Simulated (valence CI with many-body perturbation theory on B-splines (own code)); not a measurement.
The numbers below are computed, except where a source is named.
## Energy levels of Db C

Level of theory: valence CI with perturbative core correlation (CI+MBPT): four valence electrons over a frozen Dirac-Fock core [He], a basis of 11 s, 11 p, 9 d, 7 f, 5 g, 2 h, 1 i functions for each j, with the one-electron correlation potential Σ1, the two-electron term Σ2, the three-electron term Σ3, Breit, model QED; selected CI, second order for the rest (own B-spline code, finite nucleus).

No measured spectrum was set against this ion. As an estimate, large intervals hold to a few tenths of a per cent, small ones and those within an open d or f shell to about a per cent. Among the levels kept, up to 270 cm⁻¹ of a level comes from second order outside the variational space, and about a tenth of that is noise between levels of different J, which matters for small intervals.

Levels 46 to 68 of 68, with energies above the lowest level, (2s^2 2p1/2^2) J=0. "Leading %" is the weight of the configuration and term that name the level; weights of strongly mixed levels are sums over their largest components and can fall short. In the jj column 3d3/2^4 stands for four electrons in 3d with j = 3/2.

```tsv
No.	Configuration	Term	J	E (Ry)	Leading %	g	Leading jj
46	2s2p²3s	³D	3	2472.8	66	1.363	2s 2p1/2 2p3/2 3s (100 %)
47	2s2p²3s	³P	1	2473.9	61	1.500	2s 2p1/2 2p3/2 3s (98 %)
48	2s2p²3s	³D	2	2476.5	38	1.151	2s 2p1/2 2p3/2 3s (100 %)
49	2s2p²3p	⁵P°	1	2481.7	39	1.808	2s 2p1/2 2p3/2 3p1/2 (100 %)
50	2s2p²3p	⁵D°	2	2482.4	44	1.272	2s 2p1/2 2p3/2 3p1/2 (100 %)
51	2s²2p4s	³P°	0	2483.2	99		2s^2 2p1/2 4s (99 %)
52	2s²2p4s	³P°	1	2483.4	66	1.263	2s^2 2p1/2 4s (99 %)
53	2s2p²3s	³D	1	2483.7	48	0.739	2s 2p1/2 2p3/2 3s (96 %)
54	2s2p²3s	³P	0	2484.0	98		2s 2p1/2 2p3/2 3s (98 %)
55	2s2p²3p	³D°	3	2484.2	32	1.141	2s 2p1/2 2p3/2 3p1/2 (100 %)
56	2s2p²3s	¹D	2	2485.3	41	1.150	2s 2p1/2 2p3/2 3s (99 %)
57	2s2p²3s	³P	1	2485.6	76	1.524	2s 2p1/2 2p3/2 3s (100 %)
58	2s²2p4p	³D	1	2487.9	71	0.597	2s^2 2p1/2 4p1/2 (96 %)
59	2s²2p4p	³P	0	2490.0	66		2s^2 2p1/2 4p1/2 (98 %)
60	2s2p²3p	³P°	2	2491.1	44	1.381	2s 2p1/2 2p3/2 3p1/2 (99 %)
61	2s2p²3p	³F°	2	2494.3	43	0.884	2s 2p1/2 2p3/2 3p1/2 (100 %)
62	2s2p²3p	³D°	1	2494.4	57	0.858	2s 2p1/2 2p3/2 3p1/2 (99 %)
63	2s2p²3p	³P°	0	2494.6	50		2s 2p1/2 2p3/2 3p1/2 (99 %)
64	2s2p²3p	¹P°	1	2502.0	29	1.099	2s 2p1/2 2p3/2 3p1/2 (99 %)
65	2s2p²4s	⁵P	1	2520.6	38	1.940	2s 2p1/2^2 4s (100 %)
66	2s2p²4s	³P	0	2522.2	67		2s 2p1/2^2 4s (100 %)
67	2p³3s	³P°	2	2523.1	49	1.435	2p1/2^2 2p3/2 3s (99 %)
68	2p³3s	¹P°	1	2524.0	27	1.116	2p1/2^2 2p3/2 3s (81 %)
```

Timing: the run behind this took 2.7 min of wall time on one thread of Arm Neoverse V2. The host was shared with other jobs, which can slow a run.
